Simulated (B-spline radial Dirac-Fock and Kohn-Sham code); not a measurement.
## X-ray scattering factor of Pa³⁹⁺

System: protactinium as Pa³⁹⁺, configuration [Kr] 4d10 4f6.

Input file task.json (cfg lists n, l and occupation; rrms is the nuclear radius in fm):

```json
{"items": [{
  "Z": 91,
  "q": 39,
  "cfg": [[1, 0, 2], [2, 0, 2], [2, 1, 6], [3, 0, 2], [3, 1, 6], [3, 2, 10], [4, 0, 2], [4, 1, 6], [4, 2, 10], [4, 3, 6]],
  "A": 231,
  "rrms": 5.6995,
  "do": ["scatter"],
  "s": [0.0, 0.05, 0.1, 0.15, 0.2, 0.25, 0.3, 0.35, 0.4, 0.45, 0.5, 0.6, 0.7, 0.8, 0.9, 1.0, 1.1, 1.2, 1.4, 1.6, 1.8, 2.0, 2.5, 3.0, 3.5, 4.0, 5.0, 6.0],
  "pz": [0, 0.1, 0.14, 0.21, 0.3, 0.44, 0.64, 0.92, 1.3, 1.9, 2.8, 4.1, 5.9, 8.5, 12.0, 18.0, 26.0, 38.0, 55.0, 79.0, 110.0],
  "hv_scatter": [2000, 8047.8, 10000, 17479.3, 30000, 50000, 100000, 500000]
}]}
```

Run with: `python xray_run.py task.json out`

The computed values come from a B-spline atomic structure program: relativistic Hartree-Fock (Dirac-Fock) wave functions, averaged over the configuration. f₀ is the Fourier transform of the spherical electron density, S the Waller-Hartree incoherent function, and s = sin θ/λ. The electron scattering factor follows from the Mott-Bethe formula f_e = 0.023934 Å⁻¹·(Z − f₀)/s².

| s (Å⁻¹) | f₀ | S | f_e (Å) |
| --- | --- | --- | --- |
| 0 | 52.000 | 0.000 | – |
| 0.05 | 51.937 | 0.047 | 373.975 |
| 0.1 | 51.748 | 0.187 | 93.945 |
| 0.15 | 51.436 | 0.418 | 42.085 |
| 0.2 | 51.004 | 0.737 | 23.932 |
| 0.25 | 50.456 | 1.138 | 15.526 |
| 0.3 | 49.799 | 1.617 | 10.957 |
| 0.35 | 49.039 | 2.165 | 8.198 |
| 0.4 | 48.183 | 2.775 | 6.405 |
| 0.45 | 47.242 | 3.441 | 5.172 |
| 0.5 | 46.223 | 4.153 | 4.287 |
| 0.6 | 43.992 | 5.683 | 3.125 |
| 0.7 | 41.573 | 7.305 | 2.414 |
| 0.8 | 39.044 | 8.965 | 1.943 |
| 0.9 | 36.484 | 10.620 | 1.611 |
| 1 | 33.960 | 12.238 | 1.365 |
| 1.1 | 31.529 | 13.801 | 1.176 |
| 1.2 | 29.237 | 15.300 | 1.027 |
| 1.4 | 25.185 | 18.096 | 0.804 |
| 1.6 | 21.921 | 20.648 | 0.646 |
| 1.8 | 19.405 | 22.992 | 0.529 |
| 2 | 17.511 | 25.152 | 0.440 |
| 2.5 | 14.446 | 29.783 | 0.293 |
| 3 | 12.307 | 33.368 | 0.209 |
| 3.5 | 10.364 | 36.110 | 0.158 |
| 4 | 8.630 | 38.266 | 0.123 |
| 5 | 6.232 | 41.496 | 0.081 |
| 6 | 5.052 | 43.824 | 0.057 |

f₀ starts at the number of electrons, 52, and has fallen to half at s ≈ 1.36 Å⁻¹. The sum of ⟨r²⟩ over the electrons is 3.428 bohr². For an ion f_e diverges as s goes to zero, because of the net charge.
